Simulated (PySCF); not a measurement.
**Question.** Give a PBE0-D3(BJ)/def2-SVP geometry of `[SiH3][Si@H]1C[SiH2][Se]1`.

**Answer.** 
```xyz
13
CH8SeSi3 angstrom
Si    -2.2367    0.1870   -0.8484
Si    -0.2067    0.9477    0.0340
C      0.6849   -0.3057    1.1486
Si     2.0782   -0.6544   -0.0838
Se     1.4024    0.9155   -1.6238
H     -2.6838    1.1000   -1.9447
H     -2.0198   -1.1824   -1.4091
H     -3.3085    0.1212    0.1951
H     -0.3446    2.3045    0.6494
H      1.0521    0.1584    2.0771
H      0.0845   -1.1901    1.4100
H      2.0497   -2.0417   -0.6358
H      3.4509   -0.3778    0.4363
```

Orientation and origin are arbitrary. Atoms count from 1 in this order. Si1 (SiH3 silicon) is tetrahedral (angles from 108.2° to 111.9°). The 4-membered ring Si2–C3–Si4–Se5 has internal angles of 74.6° to 95.4°; it is slightly puckered (a soft mode that the optimisation may not have finished), 0.04 Å rms from its mean plane, widest ring torsion 5°. Si4 (SiH2 silicon) has angles from 95.4° to 114.6°. Si2 (SiH silicon) has angles from 94.9° to 114.4°.

Bonds between heavy atoms (Å): Si1–Si2 2.341, Si2–C3 1.900, C3–Si4 1.893, Si4–Se5 2.301, Si2–Se5 2.311.

Computed, not measured: PBE0-D3(BJ)/def2-SVP geometry optimisation, gas phase (PySCF 2.14.0).

Point group: C1 (no symmetry element, even within 0.4 Å). Not checked by PBE0-D3(BJ)/def2-SVP frequencies.

Hardware: an Arm Neoverse V1 with one thread (shared host). Cost: 2.9 min of wall time, 0.56 GiB resident at most. That covers the optimisation of the geometry.
